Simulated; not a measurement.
A set of 12 reactions (redistribution), with CCSD(T)/CBS values in kJ/mol:

| reaction | ΔE |
| --- | --- |
| `CC[AsH]C` + `[CH3][GaH][B]1CC1` → `C[AsH]B1CC1` + `C[CH2][GaH][CH3]` | -26.0 |
| `C[N](C)[V]([OH])([Cl])=[N]C(C)(C)C` + `[F][Ga]([Cl])[Br]` → `CC(C)(C)[N]=[V]([OH])([Cl])[Cl]` + `C[N](C)[Ga]([F])[Br]` | 12.0 |
| `[CH3][Al]([SH])[Br]` + `[Cl][Ge][Br]` → `[CH3][Al]([Cl])[Br]` + `[SH][Ge][Br]` | -25.9 |
| `CCNBN` + `N[CH2][GeH3]` → `NBCN` + `CC[NH][GeH3]` | 82.9 |
| `[F][Hf]([F])([Cl])[Br]` + `O[SiH2]B(F)Br` → `[F][Hf]([F])([Br])[Br]` + `O[SiH2]B(F)Cl` | -7.9 |
| `N[SiH](N)F` + `[O]=[Nb]([OH])([OH])[OH]` → `N[SiH](O)F` + `[NH2][Nb](=[O])([OH])[OH]` | 23.6 |
| `C[SiH2]SCF` + `[SiH3][AlH][SnH3]` → `C[SiH2][AlH][SnH3]` + `FCS[SiH3]` | 13.4 |
| `[BH2][InH][F]` + `[SiH3][SiH2]Cl` → `[F][InH][SiH3]` + `B[SiH2]Cl` | -19.7 |
| `CO[SiH](N)O[SiH3]` + `[AlH3]` → `N[SiH2]O[SiH3]` + `C[O][AlH2]` | -20.5 |
| `[NH2][Sn]([NH2])([NH2])[F]` + `[O]=[W]([F])([F])=[S]` → `[NH2][Sn]([NH2])([F])[F]` + `[NH2][W](=[O])([F])=[S]` | -28.5 |
| `CO[Si]([SiH3])(Cl)Cl` + `BC[SiH](O)F` → `CO[Si](O)([SiH3])Cl` + `BC[SiH](F)Cl` | 4.4 |
| `CO[SiH](N)O[SiH3]` + `C=[CH][GeH2][OH]` → `C=C[SiH](N)OC` + `[OH][GeH2][O][SiH3]` | 63.4 |

Gas-phase electronic energies from the program, PBE0-D4/def2-TZVP geometries. CBS: MP2 limit from def2 TZ/QZ plus the TZ coupled-cluster correction, frozen cores. This one scheme is used for every species. DFT in def2-TZVPP. B3LYP here is the variant with VWN-RPA as its local correlation; programs differ in this. def2 core potentials past Kr. For As, Br, Ga, Ge, Hf, In, Nb, Sn, V, W outer-core shells are correlated without core-valence functions, which leaves a few kJ/mol of doubt a bond. Scalar relativity is left out up to krypton. One conformer a species, not always the lowest.

**Question.** Give the mean, mean absolute and largest difference (level minus CCSD(T)/CBS, kJ/mol) for: PBE-D4, PBE0-D4, B3LYP-D4, PBE, PBE0, B3LYP, HF/def2-TZVPP, MP2/def2-TZVPP, SCS-MP2/def2-TZVPP, CCSD/def2-TZVPP, SCS-MP2/def2-QZVPP, HF/CBS(def2), MP2/CBS(def2), CCSD/CBS(def2). (An estimate is asked.)

**Answer.** Computed: 
```tsv
level	mean	mean absolute	largest
PBE-D4	0.4	3.6	8.0
PBE0-D4	0.4	2.3	5.2
B3LYP-D4	0.3	2.3	-7.1
PBE	-0.4	4.6	-10.4
PBE0	-0.3	3.3	-7.3
B3LYP	-0.8	3.9	-10.4
HF/def2-TZVPP	-1.5	3.4	-11.5
MP2/def2-TZVPP	-0.5	1.8	4.8
SCS-MP2/def2-TZVPP	-0.7	2.2	-5.5
CCSD/def2-TZVPP	-0.2	1.6	-6.3
SCS-MP2/def2-QZVPP	-1.0	1.6	-5.6
HF/CBS(def2)	-1.9	3.6	-12.8
MP2/CBS(def2)	-0.8	1.4	-4.3
CCSD/CBS(def2)	-0.5	1.0	-6.2
```

The largest T1 diagnostic in the set is 0.025, for `CC(C)(C)[N]=[V]([OH])([Cl])[Cl]` (customary mark 0.02).

CCSD(T)/CBS is a level of theory with its own doubt, and the functionals carry their triple-zeta basis error, so these figures describe this set and don't rank the functionals.

Wall-clock times of runs on species here (3 to 27 atoms): PBE-D4/def2-TZVPP single point (47 runs), 0.4 to 19 s each on 2 to 11 threads, plus one NVIDIA H100 GPU for 7 of the runs; B3LYP-D4/def2-TZVPP single point (47 runs), 0.5 to 32 s each on 2 to 11 threads, plus one NVIDIA H100 GPU for 7 of the runs; PBE0-D4/def2-TZVP relaxation (47 runs), 1.1 s to 3.2 min each on 2 to 11 threads, plus one NVIDIA H100 GPU for 9 of the runs; PBE0-D4/def2-TZVP vibrational analysis (34 runs), 6 s to 4 min each on 2 to 4 threads, plus one NVIDIA H100 GPU for 2 of the runs. They ran on various AMD EPYC, Arm Neoverse and Intel Xeon processors (where recorded). Some hosts and some GPUs were shared with other jobs. The program was a development build.
